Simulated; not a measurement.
Values are calculated unless marked as measured or tabulated.
Exchange energies: the exact (Fock) value of the Kohn-Sham orbitals and density-functional approximations, in hartree. Species: Tl3+ [Xe] 4f14 5d10; At2+ [Hg] 6p3; Pa26+ [Kr] 4d10 4f14 5s2 5p3; Yb+ [Xe] 4f14 6s1. Level of theory: non-relativistic Kohn-Sham, exchange-only PBE, spin-polarised, spherical densities, point nucleus (a radial shooting solver on a logarithmic mesh with Libxc functionals). Every spin shell is full or empty, so the densities are truly spherical. Functionals are evaluated on that one density, not self-consistently.

| functional | Tl3+ | At2+ | Pa26+ | Yb+ |
|---|---|---|---|---|
| exact | -351.435 | -379.722 | -399.057 | -275.641 |
| LDA | -338.09 | -365.54 | -383.82 | -265.18 |
| PBE | -350.18 | -378.31 | -397.54 | -275.43 |
| PW91 | -351.54 | -379.77 | -399.04 | -276.53 |
| PW86 | -349.99 | -378.05 | -397.33 | -275.50 |
| OPTX | -358.14 | -387.06 | -406.91 | -281.15 |
| WC | -349.21 | -377.30 | -396.38 | -274.56 |
| B86b | -351.38 | -379.58 | -398.89 | -276.44 |
| EV93 | -349.61 | -377.60 | -397.20 | -275.11 |
| APBE | -352.23 | -380.49 | -399.84 | -277.16 |
| TPSS | -349.89 | -377.93 | -397.12 | -275.29 |
| SCAN | -351.59 | -379.81 | -399.03 | -276.45 |
| r2SCAN | -350.79 | -378.91 | -398.08 | -275.77 |
| Tao-Mo | -348.47 | -376.45 | -395.54 | -274.06 |
| MVS | -351.71 | -379.91 | -399.08 | -276.33 |

Timing: 4 timed runs behind this took 0.24 to 0.31 s of wall time each, on one thread (processor not recorded).
